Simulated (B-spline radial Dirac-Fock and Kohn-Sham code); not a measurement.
**X-ray scattering factor of Po⁷²⁺**

System: the Po⁷²⁺ ion, [Ne] 3s2.

The run's input, task.json:

```json
{"items": [{
  "Z": 84,
  "q": 72,
  "cfg": [[1, 0, 2], [2, 0, 2], [2, 1, 6], [3, 0, 2]],
  "A": 209,
  "rrms": 5.5628,
  "do": ["scatter"],
  "s": [0.0, 0.05, 0.1, 0.15, 0.2, 0.25, 0.3, 0.35, 0.4, 0.45, 0.5, 0.6, 0.7, 0.8, 0.9, 1.0, 1.1, 1.2, 1.4, 1.6, 1.8, 2.0, 2.5, 3.0, 3.5, 4.0, 5.0, 6.0],
  "pz": [0, 0.1, 0.15, 0.21, 0.31, 0.45, 0.66, 0.95, 1.4, 2.0, 2.9, 4.3, 6.3, 9.1, 13.0, 19.0, 28.0, 41.0, 60.0, 87.0, 130.0],
  "hv_scatter": [1000, 8047.8, 10000, 17479.3, 100000, 200000, 500000, 1000000]
}]}
```

Launch: `python xray_run.py task.json out`

Level of theory: relativistic Hartree-Fock (Dirac-Fock) wave functions, averaged over the configuration; a radial B-spline solver. f₀ is the Fourier transform of the spherical electron density, S the Waller-Hartree incoherent function, and s = sin θ/λ. The electron scattering factor follows from the Mott-Bethe formula f_e = 0.023934 Å⁻¹·(Z − f₀)/s².

```
s (Å⁻¹)      f₀      S  f_e (Å)
      0  12.000  0.000        –
   0.05  11.998  0.003  689.315
    0.1  11.993  0.011  172.341
   0.15  11.985  0.025   76.605
    0.2  11.973  0.044   43.097
   0.25  11.959  0.068   27.588
    0.3  11.940  0.097   19.163
   0.35  11.919  0.132   14.083
    0.4  11.895  0.171   10.786
   0.45  11.867  0.216    8.526
    0.5  11.836  0.264    6.909
    0.6  11.766  0.375    4.802
    0.7  11.684  0.501    3.532
    0.8  11.591  0.641    2.708
    0.9  11.487  0.792    2.143
      1  11.374  0.953    1.738
    1.1  11.252  1.122    1.439
    1.2  11.121  1.296    1.211
    1.4  10.839  1.654    0.893
    1.6  10.534  2.012    0.687
    1.8  10.212  2.362    0.545
      2   9.880  2.697    0.443
    2.5   9.037  3.454    0.287
      3   8.225  4.116    0.202
    3.5   7.479  4.725    0.150
      4   6.807  5.308    0.115
      5   5.652  6.400    0.075
      6   4.678  7.355    0.053
```

f₀ starts at the number of electrons, 12, and has fallen to half at s ≈ 4.70 Å⁻¹. The sum of ⟨r²⟩ over the electrons is 0.09022 bohr². For an ion f_e diverges as s goes to zero, because of the net charge.

Values without a named source are computed, but for edge energies of neutral atoms, which are taken from tables.
